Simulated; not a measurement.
All-electron atom: Es12+ in [Hg] 5f5 6p2 (the NIST ground configuration). Calculated with a radial shooting solver on a logarithmic mesh with Libxc functionals: non-relativistic Kohn-Sham, LB94 model potential, spin-polarised, spherical densities, point nucleus; open shells are filled with parallel spins first (spin-orbit coupling, left out, can overturn this in heavy ions); relativity is left out, which matters for an element this heavy.

Unscreened Slater integrals over Kohn-Sham orbitals (eV). They are taken over the spin-up orbitals.

integral,value
"F0(6p,6p)",17.980
"F2(6p,6p)",9.9322
"F0(6p,5f)",20.830
"F2(6p,5f)",8.6389
"G2(6p,5f)",3.6902
"G4(6p,5f)",3.1190
"F0(6p,6s)",18.451
"G1(6p,6s)",12.877
"F0(6p,5d)",21.539
"F2(6p,5d)",7.7311
"G1(6p,5d)",2.0372
"G3(6p,5d)",2.1028
"F0(5f,5f)",28.164
"F2(5f,5f)",14.618
"F4(5f,5f)",9.8138
"F6(5f,5f)",7.3146
"F0(5f,6s)",21.702
"G3(5f,6s)",4.0214
"F0(5f,5d)",30.321
"F2(5f,5d)",15.602
"F4(5f,5d)",10.474
"G1(5f,5d)",19.352
"G3(5f,5d)",12.223
"G5(5f,5d)",8.8258
"F0(6s,6s)",18.982
"F0(6s,5d)",22.500
"G2(6s,5d)",2.5465
"F0(5d,5d)",33.146
"F2(5d,5d)",17.640
"F4(5d,5d)",12.105

Derived for the open shells (J is the average intra-shell exchange parameter used in DFT+U). 5f: F4/F2 = 0.671, F6/F2 = 0.500, J = (286 F2 + 195 F4 + 250 F6)/6435 = 1.231 eV. 6p: J = F2/5 = 1.986 eV.

Timing: the calculation behind this took 0.32 s of wall time on one thread (processor not recorded).
